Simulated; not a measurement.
The numbers below are computed, except where a source is named.
Valence configurations of Rn2+. Code: a radial shooting solver on a logarithmic mesh with Libxc functionals. Model: scalar-relativistic Kohn-Sham, PBEsol, spin-polarised, spherical densities, finite nucleus; open shells are filled with parallel spins first (spin-orbit coupling, left out, can overturn this in heavy ions); Fermi nuclear charge, rms radius 5.6915 fm. Energies are relative to [Hg] 6p4; eigenvalues in eV for spin up.

\begin{tabular}{lrrrrrr}
valence & E (eV) & moment (Bohr magnetons) & e(4f) & e(5d) & e(6p) & e(6s) \\ \hline
[Hg] 6p4 & 0.000 & 2 & -236.75 & -66.159 & -25.657 & -41.153 \\
[Xe] 4f14 5d8 6s2 6p6 & 89.212 & 2 & -251.53 & -77.155 & -28.125 & -45.512 \\
[Xe] 4f13.5 5d10 6s2 6p4.5 & 108.72 & 2 & -248.51 & -69.938 & -26.373 & -42.419 \\
[Xe] 4f14 5d10 6s1 6p5 & 15.740 & 2 & -238.57 & -67.852 & -26.378 & -42.246 \\
[Xe] 4f14 5d9.5 6s2 6p4.5 & 21.209 & 2 & -240.45 & -68.933 & -26.293 & -42.273 \\
[Xe] 4f14 5d10 6p6 & 32.393 & 0 & -240.32 & -69.217 & -26.488 & - \\
[Xe] 4f12 5d10 6s2 6p6 & 465.20 & 2 & -284.61 & -81.489 & -28.454 & -46.128 \\
[Xe] 4f13 5d9 6s2 6p6 & 271.03 & 2 & -267.92 & -79.322 & -28.292 & -45.826 \\
[Xe] 4f14 5d10 6s1.5 6p4.5 & 7.859 & 2 & -237.67 & -67.009 & -26.019 & -41.702 \\
\end{tabular}

NIST lists [Hg] 6p4 as the ground configuration; this level of theory agrees among the configurations tried. The energies are those of spherical high-spin densities, not of single terms.

Timing: 9 timed runs behind this needed 0.29 to 0.32 s of wall time each (median 0.31 s), on one thread (processor not recorded).
